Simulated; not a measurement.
# Nudged elastic band run: BBrH$_{4}$O

Input file:

```yaml
crystal:
  periodic: [false, false, false]
  atoms:
    - { symbol: B, position_ang: [-0.019447, -0.389599, -0.160468] }
    - { symbol: H, position_ang: [0.218326, -0.37393, 1.034825] }
    - { symbol: O, position_ang: [0.936652, -0.721062, -1.042246] }
    - { symbol: H, position_ang: [1.786187, -0.922321, -0.635213] }
    - { symbol: H, position_ang: [-1.110081, -0.116274, -0.599638] }
    - { symbol: Br, position_ang: [0.150649, 3.027478, 1.558163] }
    - { symbol: H, position_ang: [-0.104884, 1.628508, 1.663878] }
basis:
  gaussian: { orbitals: def2-SVP }
hamiltonian:
  xc: pbe0
neb:
  order_check: false
  images: 7
  f_tol: 0.03
  max_iterations: 60
  final_atoms:
    - { symbol: B, position_ang: [0.27273996, 0.51377421, -0.67093848] }
    - { symbol: H, position_ang: [-0.37867206, -0.11570889, 3.03151862] }
    - { symbol: O, position_ang: [1.41382343, -0.07323574, -1.05173464] }
    - { symbol: H, position_ang: [1.29378476, -0.99414562, -1.30920516] }
    - { symbol: H, position_ang: [-0.7932705, -0.05014849, -0.65690137] }
    - { symbol: Br, position_ang: [0.34471269, 2.34778657, -0.12140371] }
    - { symbol: H, position_ang: [-0.29571627, 0.50447796, 2.59796574] }
  initial_path:
    images:
      - { positions_ang: [[-0.019447, -0.389599, -0.160468], [0.218326, -0.37393, 1.034825], [0.936652, -0.721062, -1.042246], [1.786187, -0.922321, -0.635213], [-1.110081, -0.116274, -0.599638], [0.150649, 3.027478, 1.558163], [-0.104884, 1.628508, 1.663878]] }
      - { positions_ang: [[-0.0164678, -0.29197094, -0.11864654], [0.16388455, -0.2733397, 1.16275643], [1.0048876, -0.54998147, -0.95769121], [1.71190737, -0.94104248, -0.68722395], [-1.09279244, -0.08434899, -0.59548934], [0.14962036, 2.82791475, 1.34467529], [-0.06363765, 1.44556883, 1.67092033]] }
      - { positions_ang: [[-0.0134886, -0.19434287, -0.07682508], [0.1094431, -0.1727494, 1.29068785], [1.07312321, -0.37890095, -0.87313641], [1.63762775, -0.95976396, -0.73923491], [-1.07550389, -0.05242397, -0.59134069], [0.14859173, 2.6283515, 1.13118759], [-0.0223913, 1.26262966, 1.67796265]] }
      - { positions_ang: [[-0.0105094, -0.09671481, -0.03500363], [0.05500165, -0.0721591, 1.41861928], [1.14135881, -0.20782042, -0.78858162], [1.56334812, -0.97848544, -0.79124586], [-1.05821533, -0.02049896, -0.58719203], [0.14756309, 2.42878825, 0.91769988], [0.01885506, 1.07969049, 1.68500498]] }
      - { positions_ang: [[-0.0075302, 0.00091325, 0.00681783], [0.0005602, 0.0284312, 1.5465507], [1.20959441, -0.0367399, -0.70402683], [1.48906849, -0.99720692, -0.84325681], [-1.04092677, 0.01142606, -0.58304338], [0.14653446, 2.229225, 0.70421218], [0.06010141, 0.89675132, 1.69204731]] }
      - { positions_ang: [[0.06253734, 0.12912849, -0.16262125], [-0.09424786, -0.00760383, 1.91779268], [1.26065167, -0.04586386, -0.79095378], [1.44024756, -0.9964416, -0.9597439], [-0.97901271, -0.00396758, -0.60150788], [0.19607902, 2.25886539, 0.49780821], [-0.02885301, 0.79868298, 1.91852692]] }
      - { positions_ang: [[0.13260488, 0.25734373, -0.33206032], [-0.18905593, -0.04363885, 2.28903466], [1.31170892, -0.05498782, -0.87788074], [1.39142663, -0.99567627, -1.07623099], [-0.91709864, -0.01936122, -0.61997237], [0.24562357, 2.28850579, 0.29140424], [-0.11780743, 0.70061464, 2.14500653]] }
      - { positions_ang: [[0.20267242, 0.38555897, -0.5014994], [-0.28386399, -0.07967387, 2.66027664], [1.36276618, -0.06411178, -0.96480769], [1.34260569, -0.99491094, -1.19271807], [-0.85518457, -0.03475486, -0.63843687], [0.29516813, 2.31814618, 0.08500027], [-0.20676185, 0.6025463, 2.37148613]] }
      - { positions_ang: [[0.27273996, 0.51377421, -0.67093848], [-0.37867206, -0.11570889, 3.03151862], [1.41382343, -0.07323574, -1.05173464], [1.29378476, -0.99414562, -1.30920516], [-0.7932705, -0.05014849, -0.65690137], [0.34471269, 2.34778657, -0.12140371], [-0.29571627, 0.50447796, 2.59796574]] }
```

Command:

```bash
$ dft run input.yaml --threads 1 --pin off --max-ram 2048MiB --backend cpu --events-out ev --progress --plain --runs-dir out
```

Output, in part (warnings, iteration lines, the closing report on the highest movable image, with atoms numbered from 0):

```
NEB end point (image 0): max|allowed force component| = 2.178e-2 eV/Å (the criterion of neb.relax_end_points is 1.000e-2)
NEB end point (image 8): max|allowed force component| = 4.650e-3 eV/Å (the criterion of neb.relax_end_points is 1.000e-2)
NEB iter   1: max|band force component| = 9.650e0 eV/Å  barrier→ = 2.1490 eV  barrier← = 2.7900 eV  Δτ_max = 0.2000 Å  (220 SCF iters)
NEB iter   2: max|band force component| = 2.448e0 eV/Å  barrier→ = 1.0682 eV  barrier← = 1.7092 eV  Δτ_max = 0.2000 Å  (213 SCF iters)
NEB iter   3: max|band force component| = 1.308e0 eV/Å  barrier→ = 0.9626 eV  barrier← = 1.6036 eV  Δτ_max = 0.2000 Å  (214 SCF iters)
NEB iter   4: max|band force component| = 2.610e0 eV/Å  barrier→ = 1.0108 eV  barrier← = 1.6519 eV  Δτ_max = 0.0993 Å  (205 SCF iters)
NEB iter   5: max|band force component| = 1.077e0 eV/Å  barrier→ = 0.8574 eV  barrier← = 1.4984 eV  Δτ_max = 0.1046 Å  (198 SCF iters)
NEB iter   6: max|band force component| = 5.794e-1 eV/Å  barrier→ = 0.8126 eV  barrier← = 1.4536 eV  Δτ_max = 0.1990 Å  (203 SCF iters)
NEB iter   7: max|band force component| = 9.759e-1 eV/Å  barrier→ = 0.6523 eV  barrier← = 1.2934 eV  Δτ_max = 0.0989 Å  (203 SCF iters)
NEB iter   8: max|band force component| = 7.096e-1 eV/Å  barrier→ = 0.6984 eV  barrier← = 1.3394 eV  Δτ_max = 0.0985 Å  (202 SCF iters)
NEB iter   9: max|band force component| = 7.359e-1 eV/Å  barrier→ = 0.7171 eV  barrier← = 1.3582 eV  Δτ_max = 0.0499 Å  (194 SCF iters)
NEB iter  10: max|band force component| = 4.697e-1 eV/Å  barrier→ = 0.7017 eV  barrier← = 1.3428 eV  CI = image 2  Δτ_max = 0.0499 Å  (198 SCF iters)
NEB iter  11: max|band force component| = 4.600e-1 eV/Å  barrier→ = 0.6922 eV  barrier← = 1.3332 eV  CI = image 2  Δτ_max = 0.0998 Å  (199 SCF iters)
NEB iter  12: max|band force component| = 4.859e-1 eV/Å  barrier→ = 0.6770 eV  barrier← = 1.3180 eV  CI = image 2  Δτ_max = 0.0998 Å  (196 SCF iters)
NEB iter  13: max|band force component| = 4.940e-1 eV/Å  barrier→ = 0.6636 eV  barrier← = 1.3046 eV  CI = image 2  Δτ_max = 0.0512 Å  (194 SCF iters)
NEB iter  14: max|band force component| = 2.004e0 eV/Å  barrier→ = 0.6590 eV  barrier← = 1.3001 eV  CI = image 2  Δτ_max = 0.0250 Å  (193 SCF iters)
NEB iter  15: max|band force component| = 9.601e-1 eV/Å  barrier→ = 0.6571 eV  barrier← = 1.2982 eV  CI = image 2  Δτ_max = 0.0499 Å  (181 SCF iters)
NEB iter  16: max|band force component| = 3.198e-1 eV/Å  barrier→ = 0.6540 eV  barrier← = 1.2951 eV  CI = image 2  Δτ_max = 0.0959 Å  (192 SCF iters)
NEB iter  17: max|band force component| = 4.908e-1 eV/Å  barrier→ = 0.6515 eV  barrier← = 1.2925 eV  CI = image 2  Δτ_max = 0.0484 Å  (196 SCF iters)
NEB iter  18: max|band force component| = 1.364e-1 eV/Å  barrier→ = 0.6498 eV  barrier← = 1.2909 eV  CI = image 2  Δτ_max = 0.0386 Å  (196 SCF iters)
NEB iter  19: max|band force component| = 1.342e-1 eV/Å  barrier→ = 0.6485 eV  barrier← = 1.2895 eV  CI = image 2  Δτ_max = 0.0388 Å  (196 SCF iters)
NEB iter  20: max|band force component| = 1.238e-1 eV/Å  barrier→ = 0.6478 eV  barrier← = 1.2889 eV  CI = image 2  Δτ_max = 0.0485 Å  (191 SCF iters)
NEB iter  21: max|band force component| = 1.338e-1 eV/Å  barrier→ = 0.6470 eV  barrier← = 1.2880 eV  CI = image 2  Δτ_max = 0.0233 Å  (192 SCF iters)
NEB iter  22: max|band force component| = 5.785e-2 eV/Å  barrier→ = 0.6462 eV  barrier← = 1.2872 eV  CI = image 2  Δτ_max = 0.0177 Å  (180 SCF iters)
NEB iter  23: max|band force component| = 3.397e-2 eV/Å  barrier→ = 0.6460 eV  barrier← = 1.2870 eV  CI = image 2  Δτ_max = 0.0196 Å  (170 SCF iters)
NEB iter  24: max|band force component| = 2.377e-2 eV/Å  barrier→ = 0.6458 eV  barrier← = 1.2869 eV  CI = image 2  Δτ_max = 0.0171 Å  (320 SCF iters)
NEB iter  25: max|band force component| = 3.946e-2 eV/Å  barrier→ = 0.6457 eV  barrier← = 1.2867 eV  CI = image 2  Δτ_max = 0.0242 Å  (29 SCF iters)
NEB iter  26: max|band force component| = 7.741e-2 eV/Å  barrier→ = 0.6455 eV  barrier← = 1.2865 eV  CI = image 2  Δτ_max = 0.0122 Å  (189 SCF iters)
NEB iter  27: max|band force component| = 1.561e-1 eV/Å  barrier→ = 0.6454 eV  barrier← = 1.2864 eV  CI = image 2  Δτ_max = 0.0061 Å  (178 SCF iters)
NEB iter  28: max|band force component| = 4.346e-2 eV/Å  barrier→ = 0.6453 eV  barrier← = 1.2864 eV  CI = image 2  Δτ_max = 0.0121 Å  (155 SCF iters)
NEB iter  29: max|band force component| = 3.007e-2 eV/Å  barrier→ = 0.6453 eV  barrier← = 1.2863 eV  CI = image 2  Δτ_max = 0.0186 Å  (154 SCF iters)
NEB iter  30: max|band force component| = 9.389e-3 eV/Å  barrier→ = 0.6452 eV  barrier← = 1.2863 eV  CI = image 2  Δτ_max = 0.0000 Å  (329 SCF iters)
Total energy: -72813.03362975 eV, -2675.8296314466 hartree
Atom 0 at     0.051262    -0.324880    -0.081433 Å, force     0.000800     0.004687    -0.001436 eV/Å
Atom 1 at     0.112490    -0.167769     1.131850 Å, force    -0.000441     0.002201    -0.000690 eV/Å
Atom 2 at     1.181858    -0.548211    -0.773006 Å, force    -0.000455    -0.002141     0.002724 eV/Å
Atom 3 at     1.633085    -1.350610    -1.022233 Å, force    -0.000124     0.000073    -0.001366 eV/Å
Atom 4 at    -1.017837    -0.216412    -0.648043 Å, force    -0.000488    -0.004248    -0.000678 eV/Å
Atom 5 at    -0.103242     3.083189     1.623044 Å, force     0.000658    -0.000480     0.001431 eV/Å
Atom 6 at    -0.000215     1.657493     1.589121 Å, force     0.000051    -0.000092     0.000015 eV/Å
Dipole moment:     0.214511    -0.634606    -0.167019 e Å
```

The run converged. The band force fell under the threshold earlier too, but the program's further tests of the path sent the band on. The profile has 2 maxima (images 2, 5) with wells between them (image 3): this band takes more than one step, which may be the mechanism or a detour left from its start path. A vibrational analysis at the climbing image gives one clearly imaginary mode, 907i cm⁻¹: a first-order saddle point. The orbitals stay closed-shell, which can raise the energy where a bond breaks towards radicals; this wasn't checked here.

Final band (atoms are numbered from 1 in the order of the input):

| image | path coordinate (Å) | energy (kcal/mol) | B1–H2 (Å) | Br6–H7 (Å) | B1–Br6 (Å) |
| --- | --- | --- | --- | --- | --- |
| 0 | 0.00 | 0.0 | 1.22 | 1.43 | 3.83 |
| 1 | 0.48 | 3.9 | 1.22 | 1.43 | 3.84 |
| 2 | 0.96 | 14.9 | 1.22 | 1.43 | 3.81 |
| 3 | 1.94 | -0.4 | 1.21 | 1.43 | 3.71 |
| 4 | 2.93 | 2.1 | 1.22 | 1.45 | 2.95 |
| 5 | 3.92 | 10.5 | 1.43 | 2.00 | 2.15 |
| 6 | 4.91 | -7.5 | 2.17 | 2.53 | 1.94 |
| 7 | 5.89 | -14.5 | 3.11 | 3.22 | 1.92 |
| 8 | 6.88 | -14.8 | 3.81 | 3.35 | 1.92 |

The run took 5.2 min on 1 thread of Intel(R) Xeon(R) 6975P-C (Granite Rapids) (shared host), peak memory 0.19 GiB.
